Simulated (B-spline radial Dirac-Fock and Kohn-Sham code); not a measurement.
**Magnetic form factor of the 4f shell of Am³⁶⁺**

System: Am³⁶⁺, [Kr] 4d10 4f13.

Level of theory: Dirac-Fock densities; a radial finite-basis atomic code. ⟨j_K⟩ is the integral of the 4f radial density with the spherical Bessel function j_K(4πsr), s = sin θ/λ.

Hund's rules give S = 1/2, L = 3, J = 7/2 for 4f13, so g = 1.143, and the dipole approximation is F = ⟨j0⟩ + C₂⟨j2⟩ with C₂ = (2 − g)/g = 0.750.

```
s (Å⁻¹)    ⟨j0⟩    ⟨j2⟩    ⟨j4⟩    ⟨j6⟩  F (dipole)
      0  1.0000  0.0000  0.0000  0.0000      1.0000
   0.08  0.9946  0.0022  0.0000  0.0000      0.9962
    0.1  0.9916  0.0034  0.0000  0.0000      0.9941
   0.12  0.9879  0.0048  0.0000  0.0000      0.9915
   0.15  0.9812  0.0075  0.0000  0.0000      0.9868
   0.18  0.9730  0.0107  0.0000  0.0000      0.9811
   0.23  0.9563  0.0173  0.0001  0.0000      0.9693
   0.28  0.9360  0.0253  0.0003  0.0000      0.9549
   0.35  0.9017  0.0385  0.0006  0.0000      0.9306
   0.44  0.8491  0.0583  0.0015  0.0000      0.8928
   0.54  0.7814  0.0829  0.0032  0.0001      0.8436
   0.68  0.6758  0.1192  0.0074  0.0003      0.7652
   0.84  0.5485  0.1586  0.0151  0.0009      0.6675
   1.04  0.3948  0.1978  0.0292  0.0027      0.5432
    1.3  0.2253  0.2246  0.0527  0.0076      0.3938
```

Radial moments of the shell: ⟨r²⟩ = 0.1145, ⟨r⁴⟩ = 0.02163, ⟨r⁶⟩ = 0.006135 in powers of bohr.

Values without a named source are computed, but for edge energies of neutral atoms, which are taken from tables.
